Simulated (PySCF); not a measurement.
## Computed vibrations of [Tm(OCH3)2]+

[Tm(OCH3)2]+ (singlet in the valence; each metal's 4f electrons, 12 of them, lie in its core potential, out of spins and levels). PySCF 2.14.0, RKS PBE0, Tm lcecp-1-SVP with ECP58, O def2-SVP, C def2-SVP, H def2-SVP; non-relativistic Hamiltonian with scalar-relativistic core potentials where named; density fitting; no spin-orbit coupling. Central differences of gradients.

```xyz
11

Tm    0.0000    0.0000   -0.4186
O     1.6111    0.0000    0.6364
C     2.6113    0.0000    1.6223
H     3.6056    0.0000    1.1495
H     2.5232    0.8939    2.2588
H     2.5232   -0.8939    2.2588
O    -1.6111    0.0000    0.6364
C    -2.6113    0.0000    1.6223
H    -3.6056    0.0000    1.1495
H    -2.5232   -0.8939    2.2588
H    -2.5232    0.8939    2.2588
```

Run from Python with OMP_NUM_THREADS=2. Where DIIS fails, smearing, a level shift and second-order steps follow.
It took 110 s on 2 threads of Intel(R) Xeon(R) Platinum 8488C (Sapphire Rapids), on a shared host.

What are the harmonic wavenumbers and infrared intensities?

Modes are labelled in C2v; negative numbers are unstable modes, those under 60 cm⁻¹ near the noise; a finer grid moves soft modes by up to 10 cm⁻¹.
```tsv
cm⁻¹	km/mol	symmetry
-50	–	a2
-50	–	b2
57	0.0	a1
172	22.9	b1
189	0.0	a2
226	74.5	b2
258	33.4	a1
505	92.2	b1
506	4.9	a1
1169	11.4	b1
1170	2.6	b2
1171	10.2	a1
1171	0.0	a2
1188	538.7	b1
1223	200.8	a1
1464	14.4	b1
1466	0.6	a1
1467	2.2	b1
1469	11.4	a1
1469	0.0	a2
1469	23.1	b2
3051	46.7	b1
3051	23.4	a1
3157	17.6	b2
3157	7.1	b1
3157	0.0	a2
3158	9.4	a1
```

Is this a minimum?

Probably not: 2 unstable, though so soft as to be near the noise; the lowest moves the atoms so:
```
Tm   0.00  0.00  0.00
O    0.00  0.01  0.00
C    0.00  0.01  0.00
H    0.00 -0.39  0.00
H    0.24  0.22 -0.26
H   -0.24  0.22  0.26
O    0.00 -0.01  0.00
C    0.00 -0.01  0.00
H    0.00  0.39  0.00
H   -0.24 -0.22 -0.26
H    0.24 -0.22  0.26
```

An lcecp potential fixes the number of 4f electrons, so in runs with it no electron can move into or out of that shell.
